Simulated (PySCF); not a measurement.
**Substituent effects on heavy-element NMR**

GIAO PBE0/pcSseg-1 with x2c-TZVPall-2c (s decontracted) on the heavy atoms, X2C, PBE0-D3(BJ)/def2-SVP geometries, gas phase, PySCF. M is the heaviest atom of each compound, L the lightest kind of atom bonded to it; the spin change is spin–orbit less spin-free X2C; one conformer each, equivalent atoms averaged; a dash stands where the basis or a missing run makes a value unusable.

Known, with spin–orbit coupling:
```json
{"compound": "(H2In-mu-CCH)2", "M": "In", "σ(M), ppm": "3919", "δ(M), ppm (reference)": "60 (InCl4-)", "L": "H", "σ(L), ppm": "23.78", "spin change at L, ppm": "-2.15", "size of Vzz(M), au": "4.43"}
```

Fill in the table for: (H2In-mu-NCS)2; (H2In-mu-OMe)2; (H2In-mu-SeH)2.

Answers


```csv
compound,M,"σ(M), ppm","δ(M), ppm (reference)",L,"σ(L), ppm","spin change at L, ppm","size of Vzz(M), au"
(H2In-mu-NCS)2,In,3869,110 (InCl4-),H,22.92,-2.86,5.18
(H2In-mu-OMe)2,In,3812,168 (InCl4-),H,23.03,-2.97,4.36
(H2In-mu-SeH)2,In,3800,179 (InCl4-),H,24.00,-1.57,4.38
```

Cost: 8 timed runs behind this (inputs of 10 to 16 atoms) took 2.2 to 17 min of wall time each (median 6.1 min), on one thread of Arm Neoverse V1. The hosts were shared, so the times are rough.
